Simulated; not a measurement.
Reaction (redistribution): `BN=CC` + `O[SiH2][BH][GeH3]` → `BB[SiH2]O` + `C/C=[N]\[GeH3]`

Computed with an electronic-structure code on PBE0-D4/def2-TZVP structures; ΔE is electronic, products minus reactants. CCSD(T)/CBS adds triple-zeta CCSD(T) − MP2 to the extrapolated MP2 energy (def2 sets, frozen cores). DFT in def2-TZVPP. For Ge outer-core shells are correlated without core-valence functions, which leaves a few kJ/mol of doubt a bond. Scalar relativity is left out up to krypton. One conformer a species, not always the lowest. Close contacts that the SMILES don't draw, and that count in the energies: H···B 1.34 Å in `BB[SiH2]O`.

`BN=CC`:

```xyz
10

B     1.581   -1.013    0.922
N     0.395   -0.634    0.395
C    -0.688   -0.270   -0.093
C    -0.923    1.056   -0.740
H     1.806   -0.773    2.074
H     2.371   -1.579    0.222
H    -1.547   -0.952   -0.058
H    -1.722    1.590   -0.218
H    -0.016    1.659   -0.732
H    -1.258    0.914   -1.772
```

`O[SiH2][BH][GeH3]`:

Cartesian coordinates in Å:
```
O -0.001 -0.585 2.176
Si 1.236 -0.390 1.097
B 0.685 0.353 -0.677
Ge -1.279 0.464 -1.279
H -0.825 -0.937 1.837
H 1.887 -1.699 0.765
H 2.236 0.456 1.799
H 1.522 0.734 -1.444
H -2.224 -0.406 -0.422
H -1.737 1.927 -1.099
H -1.500 0.083 -2.754
```

`BB[SiH2]O`:

Cartesian coordinates in Å:
```
B -0.403 -0.547 1.229
B 0.003 0.845 1.030
Si 0.359 -0.172 -0.850
O -0.879 0.339 -1.807
H -0.628 -1.690 1.401
H 0.724 -0.037 1.744
H 0.371 1.961 0.962
H 0.614 -1.627 -1.020
H 1.582 0.538 -1.292
H -1.744 0.391 -1.396
```

`C/C=[N]\[GeH3]`:

Z-matrix (Å, degrees):
```
C
C 1 1.496
H 1 1.095 2 109.7
H 1 1.094 2 109.8 3 116.8
H 1 1.091 2 112.9 3 -121.6
N 2 1.260 1 129.7 3 121.2
H 2 1.102 1 113.6 3 -58.8
Ge 6 1.863 2 122.9 1 -0.0
H 8 1.542 6 111.3 2 -59.8
H 8 1.542 6 111.0 2 62.0
H 8 1.532 6 105.8 2 -179.0
```

```
        level  ΔE (kJ/mol)
       PBE-D4         95.6
HF/def2-QZVPP        164.9
```

What does CCSD(T)/CBS give? (Estimate.)

The program gave: +97.9 kJ/mol. The listed levels differ from it by -2.3, 67.0 kJ/mol.

Largest T1 diagnostic among the species: 0.015.

In def2-TZVPP, CCSD(T) changes the Hartree–Fock value by −64.3 kJ/mol (the triples alone add −11.6 kJ/mol) and MP2 changes it by −80.1 kJ/mol. From PBE to PBE0 (25 % exact exchange), in def2-TZVPP and without D4, ΔE moves by +3.6 kJ/mol.

CCSD(T)/CBS has its own doubt, a few kJ/mol and more with outer-core shells, so smaller differences from it don't rank the levels.

Wall times of runs on species here (10 to 11 atoms): PBE-D4/def2-TZVPP single point (4 runs), 2.1 to 2.8 s each; PBE0-D4/def2-TZVPP single point (4 runs), 2 to 3 s each; MP2/def2-QZVPP single point (4 runs), 16 to 29 s each; PBE0-D4/def2-TZVP relaxation (4 runs), 18 s to 2.1 min each; CCSD(T)/def2-TZVPP single point (4 runs), 57 s to 3 min each; PBE0-D4/def2-TZVP vibrational analysis (3 runs), 1.7 to 2.2 min each. They ran on 2 to 4 threads of various AMD EPYC and Arm Neoverse processors. The hosts were shared with other jobs. The program was a development build.
